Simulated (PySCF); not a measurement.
Isomers of C2H11FSSi3, one GFN2-xTB conformer each. Single-point energies are computed at PBE0/pcSseg-1 (PySCF, gas phase, no added dispersion term), electronic only.

```csv
SMILES,GFN2-xTB relative energy (kcal/mol)
C[SiH2]SC[Si@@H](F)[SiH3],0.0
C[C@@H](F)[SiH2][Si@H]([SiH3])S,42.3
C[SiH2]S[Si@@H]([SiH3])CF,24.1
C[SiH2]CS[Si@@H](F)[SiH3],2.4
```

Conformers: `[CH3:1][SiH2:2][S:3][CH2:4][Si@@H:5]([F:6])[SiH3:7]` with C1–Si2–S3–C4 177°, Si2–S3–C4–Si5 180°, S3–C4–Si5–F6 174°; `[CH3:1][C@@H:2]([F:3])[SiH2:4][Si@H:5]([SiH3:6])[SH:7]` with C1–C2–Si4–Si5 -151°, C2–Si4–Si5–Si6 -35°, Si4–Si5–S7–H -174°; `[CH3:1][SiH2:2][S:3][Si@@H:4]([SiH3:5])[CH2:6][F:7]` with C1–Si2–S3–Si4 -177°, Si2–S3–Si4–Si5 74°, S3–Si4–C6–F7 -174°; `[CH3:1][SiH2:2][CH2:3][S:4][Si@@H:5]([F:6])[SiH3:7]` with C1–Si2–C3–S4 62°, Si2–C3–S4–Si5 178°, C3–S4–Si5–F6 49°.

Problem. What does PBE0/pcSseg-1 give for the same structures?

Solution. 
| SMILES | PBE0/pcSseg-1 E (Eh) | PBE0/pcSseg-1 (kcal/mol) | GFN2-xTB (kcal/mol) | point group |
| --- | --- | --- | --- | --- |
| C[SiH2]CS[Si@@H](F)[SiH3] | -1448.65579 | 0.0 | 2.4 | C1 |
| C[SiH2]SC[Si@@H](F)[SiH3] | -1448.65444 | 0.9 | 0.0 | C1 |
| C[SiH2]S[Si@@H]([SiH3])CF | -1448.61957 | 22.7 | 24.1 | C1 |
| C[C@@H](F)[SiH2][Si@H]([SiH3])S | -1448.58839 | 42.3 | 42.3 | C1 |

GFN2-xTB puts C[SiH2]SC[Si@@H](F)[SiH3] lowest instead; measured from each level's own lowest isomer, the values differ by up to 2.4 kcal/mol (C[SiH2]CS[Si@@H](F)[SiH3]: 2.4 against 0.0). As drawn, the lowest has an Si–F bond, which the highest lacks; the highest has an S–H bond, which the lowest lacks. Neighbours under 2.5 kcal/mol apart (C[SiH2]CS[Si@@H](F)[SiH3] and C[SiH2]SC[Si@@H](F)[SiH3]) can change places with a better method, another conformer or zero-point energy.

Problem. Which frontier levels, dipoles and rotational constants go with these structures?

Solution. 
```
                         SMILES  HOMO (eV, PBE0/pcSseg-1)  LUMO (eV)  dipole (D)       A, B, C (MHz)
      C[SiH2]CS[Si@@H](F)[SiH3]                     -7.13      -0.71        0.43  2754, 467.6, 440.8
      C[SiH2]SC[Si@@H](F)[SiH3]                     -6.96      -0.66        2.04  2404, 467.3, 415.4
      C[SiH2]S[Si@@H]([SiH3])CF                     -7.22      -0.51        2.28  1991, 564.5, 471.2
C[C@@H](F)[SiH2][Si@H]([SiH3])S                     -7.11      -0.96        1.36  1591, 694.2, 515.3
```

Cost: 4 timed runs behind this (PBE0/pcSseg-1 NMR shielding; inputs of 18 atoms) took 60 to 79 s of wall time each, on one thread of Arm Neoverse N1. The hosts were shared, so the times are rough.
